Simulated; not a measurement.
Problem. Valence configurations of U (all share [Rn]). All-electron calculation, Dirac Kohn-Sham, BLYP, spin-unpolarised, spherical densities, point nucleus; open shells are shared between the two j in proportion to 2j + 1. Program: a radial shooting solver on a logarithmic mesh with Libxc functionals. Order these by energy: 5f2 6d3 7s1; 5f1 6d3 7s2; 5f3 7s2 7p1; 5f3.5 6d1 7s1 7p0.5; 5f3 6d2 7s1; 5f3 6d1 7s2; 5f3.5 6d0.5 7s2; 5f2 6d2 7s2; 5f2 6d1 7s2 7p1.

Solution. From the lowest, in eV above it: 5f3.5 6d0.5 7s2 0.000; 5f3 6d1 7s2 0.160; 5f3 7s2 7p1 1.671; 5f2 6d2 7s2 2.048; 5f3 6d2 7s1 2.157; 5f3.5 6d1 7s1 7p0.5 2.483; 5f2 6d3 7s1 3.671; 5f2 6d1 7s2 7p1 4.275; 5f1 6d3 7s2 6.294. NIST lists [Rn] 5f3 6d1 7s2 as the ground configuration; this level of theory puts 5f3.5 6d0.5 7s2 lower, by 0.160 eV. The energies are those of spherical spin-averaged densities, not of single terms. No valid solution was reached for [Rn] 5f4 6d1 7s1.

Cost: 10 timed runs behind this (1 unconverged or failed) lasted 0.23 to 0.84 s of wall time each (median 0.26 s), on one thread (processor not recorded).
